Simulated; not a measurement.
Relaxed structures of C2H5NSi, closed shell (PBE0-D4/def2-TZVP; forces vanish, vibrations not checked; lower isomers may exist, and structures with a doubtful reference or unclear bonds are left out; Å). Program: an electronic-structure code. Basis: def2-TZVPP. Cores are frozen in the correlated methods.

(1) Rank them by CCSD(T) energy, lowest first, and give each one's height above the lowest. Links in brackets join atoms within 1.22 times the sum of their covalent radii (1.1 for two metals). (To be estimated.)
A.
C₂H₅NSi ([SiH3]C1C=N1)
```
9
angstrom
Si -0.5053 1.1651 0.1811
C 0.2113 -0.3891 -0.5698
C 0.7324 -1.4938 0.2177
N -0.4143 -1.7627 -0.1737
H -1.7732 1.5438 -0.4967
H -0.7657 0.9284 1.6251
H 0.4589 2.2893 0.0301
H 0.5268 -0.3401 -1.6128
H 1.5291 -1.9408 0.7990
```
B.
C₂H₅NSi ([C][N][CH2][SiH3])
```
9
angstrom
Si -0.6662 1.2704 0.1822
C 0.5174 -0.0254 -0.5500
C -0.2005 -2.3958 0.1546
N 0.1464 -1.3342 -0.1791
H -2.0370 1.0186 -0.3227
H -0.6355 1.1773 1.6613
H -0.1927 2.6073 -0.2593
H 0.5207 0.0542 -1.6409
H 1.5370 0.1724 -0.2072
```
C.
C₂H₅NSi (N1C2[SiH2]C12)
```
9
angstrom
Si -0.2885 0.8346 0.0244
C 0.1228 -0.6188 -1.0058
C 0.3568 -0.8151 0.4769
N -0.6652 -1.6048 -0.2391
H -1.6830 1.2493 0.2994
H -0.2712 -2.5288 -0.4237
H 0.7043 1.9316 0.0126
H 0.8033 -0.8975 -1.7971
H 1.2333 -1.2582 0.9268
```

The T1 diagnostic stays at or below 0.014. The restricted Hartree–Fock reference is unstable towards an unrestricted one at one or more of these structures.

## Answers

(1) The calculation gives: B (0.00 kcal/mol), A (23.25 kcal/mol), C (36.66 kcal/mol). Heights count from the lowest.

For scale, one of the runs: CCSD(T)/def2-TZVPP, 205 basis functions, launched by `dft run in.yaml --threads 2 --pin off --events-out ev --progress --plain --max-ram 4352MiB`. Time: 70 s of wall clock on 2 CPU threads of an Arm Neoverse V2; the host was shared. Peak host memory: 2.6 GiB.
